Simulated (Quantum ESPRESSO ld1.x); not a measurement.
ld1.x (Quantum ESPRESSO 7.5) input

```
 &input
    zed=94.0,
    iswitch=1,
    rel=1,
    lsd=1,
    dft='PW',
    config='[Ar] 3d10 4s2',
    verbosity='high',
    prefix='ld1',
    max_out_wfc=37,
    file_charge='ld1.rho',
 /
```

Command: `OMP_NUM_THREADS=1 ld1.x < ld1.in > ld1.out`

Standard output:

```
     Program LD1 v.7.5 starts

     --------------------------- All-electron run ----------------------------

     scalar relativistic calculation

     atomic number is 94.00
     dft =PW   lsd =1 sic =0 latt =0  beta=0.20 tr2=1.0E-14
     Exchange-correlation= PW
                           (   1   4   0   0   0   0   0)
     mesh =2145 r(mesh) = 100.35413 a.u. xmin = -8.00 dx = 0.00800
     1 Ry =  13.60569312 eV, c = 137.03599908

     n l     nl                  e(Ry)          e(Ha)          e(eV)
     1 0     1S 1( 1.00)   -9290.255946850   -4645.127973425-126400.3714469
     2 0     2S 1( 1.00)   -1989.119724681    -994.559862341 -27063.3525589
     2 1     2P 1( 3.00)   -1691.200838272    -845.600419136 -23009.9596149
     3 0     3S 1( 1.00)    -709.477076500    -354.738538250  -9652.9273807
     3 1     3P 1( 3.00)    -626.158290775    -313.079145388  -8519.3175507
     3 2     3D 1( 5.00)    -560.009265022    -280.004632511  -7619.3142059
     4 0     4S 1( 1.00)    -352.723427846    -176.361713923  -4799.0467166
     1 0     1S 2( 1.00)   -9290.255946850   -4645.127973425-126400.3714469
     2 0     2S 2( 1.00)   -1989.119724681    -994.559862341 -27063.3525589
     2 1     2P 2( 3.00)   -1691.200838272    -845.600419136 -23009.9596149
     3 0     3S 2( 1.00)    -709.477076500    -354.738538250  -9652.9273807
     3 1     3P 2( 3.00)    -626.158290775    -313.079145388  -8519.3175507
     3 2     3D 2( 5.00)    -560.009265022    -280.004632511  -7619.3142059
     4 0     4S 2( 1.00)    -352.723427846    -176.361713923  -4799.0467166

     final scf error:  3.2E-15 reached in  17 iterations

     Etot =  -51912.063144 Ry,  -25956.031572 Ha, -706299.600524 eV
     Total magnetization:    0.00 Bohr mag.

     Ekin =   62935.818055 Ry,   31467.909027 Ha,  856285.426898 eV
     Encl = -122147.967123 Ry,  -61073.983562 Ha,-1661907.756278 eV
     Eh   =    7933.731299 Ry,    3966.865649 Ha,  107943.913372 eV
     Exc  =    -633.645375 Ry,    -316.822687 Ha,   -8621.184515 eV

     normalization and overlap integrals

     s(1S/1S) =  1.000000  <r> =   0.0132  <r2> =    0.0002  r(max) =   0.0078
     s(1S/2S) = -0.057337
     s(1S/3S) = -0.025451
     s(1S/4S) = -0.014631
     s(2S/2S) =  1.000000  <r> =   0.0553  <r2> =    0.0036  r(max) =   0.0467
     s(2S/3S) = -0.016866
     s(2S/4S) = -0.009163
     s(2P/2P) =  1.000000  <r> =   0.0519  <r2> =    0.0033  r(max) =   0.0401
     s(2P/3P) = -0.012668
     s(3S/3S) =  1.000000  <r> =   0.1406  <r2> =    0.0226  r(max) =   0.1312
     s(3S/4S) = -0.006937
     s(3P/3P) =  1.000000  <r> =   0.1443  <r2> =    0.0241  r(max) =   0.1344
     s(3D/3D) =  1.000000  <r> =   0.1305  <r2> =    0.0198  r(max) =   0.1091
     s(4S/4S) =  1.000000  <r> =   0.2761  <r2> =    0.0858  r(max) =   0.2738
     s(1S/1S) =  1.000000  <r> =   0.0132  <r2> =    0.0002  r(max) =   0.0078
     s(1S/2S) = -0.057337
     s(1S/3S) = -0.025451
     s(1S/4S) = -0.014631
     s(2S/2S) =  1.000000  <r> =   0.0553  <r2> =    0.0036  r(max) =   0.0467
     s(2S/3S) = -0.016866
     s(2S/4S) = -0.009163
     s(2P/2P) =  1.000000  <r> =   0.0519  <r2> =    0.0033  r(max) =   0.0401
     s(2P/3P) = -0.012668
     s(3S/3S) =  1.000000  <r> =   0.1406  <r2> =    0.0226  r(max) =   0.1312
     s(3S/4S) = -0.006937
     s(3P/3P) =  1.000000  <r> =   0.1443  <r2> =    0.0241  r(max) =   0.1344
     s(3D/3D) =  1.000000  <r> =   0.1305  <r2> =    0.0198  r(max) =   0.1091
     s(4S/4S) =  1.000000  <r> =   0.2761  <r2> =    0.0858  r(max) =   0.2738

     ------------------------ End of All-electron run ------------------------
```

Run on one thread of a shared host, so times are rough (Intel(R) Xeon(R) Processor @ 2.60GHz): 0.71 s of CPU time, 0.74 s wall, 17 iterations on 2145 mesh points.
